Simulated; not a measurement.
Gas-phase electronic energies from the program, PBE0-D4/def2-TZVP geometries. CBS: MP2 limit from def2 TZ/QZ plus the TZ coupled-cluster correction, frozen cores. Functionals use def2-TZVPP. One conformer a species, not always the lowest.

Consider the redistribution: `B[O][AlH][OH]` + `CO[Si](C)(N)O` → `B[O][AlH][CH3]` + `CO[Si](N)(O)O`.

```
             level  ΔE (kJ/mol)  difference from CCSD(T)/CBS
         r2SCAN-D4         22.8                         -1.6
           PBE0-D4         22.3                         -2.1
           ωB97X-V         24.1                         -0.3
               PBE         22.9                         -1.5
SCS-MP2/def2-TZVPP         26.2                          1.8
   CCSD/def2-TZVPP         23.5                         -0.9
CCSD(T)/def2-TZVPP         24.2                         -0.2
     HF/def2-QZVPP         17.4                         -7.0
      HF/CBS(def2)         17.4                         -7.0
     MP2/CBS(def2)         27.3                          2.9
       CCSD(T)/CBS         24.4                            0
```

Largest T1 diagnostic among the species: 0.014.

In def2-TZVPP, CCSD(T) changes the Hartree–Fock value by +6.6 kJ/mol (the triples alone add +0.7 kJ/mol) and MP2 changes it by +9.6 kJ/mol.

CCSD(T)/CBS has its own doubt, a few kJ/mol and more with outer-core shells, so smaller differences from it don't rank the levels.

Wall-clock times of runs on species here (8 to 15 atoms): PBE0-D4/def2-TZVPP single point (4 runs), 1.8 to 3.4 s each on 2 threads, plus one NVIDIA H100 GPU for 2 of the runs; PBE0-D4/def2-TZVP vibrational analysis (2 runs), 2.2 to 2.4 min each on 2 threads. They ran on various AMD EPYC, Arm Neoverse and Intel Xeon processors. The hosts and some GPUs were shared, and the program was a development build.
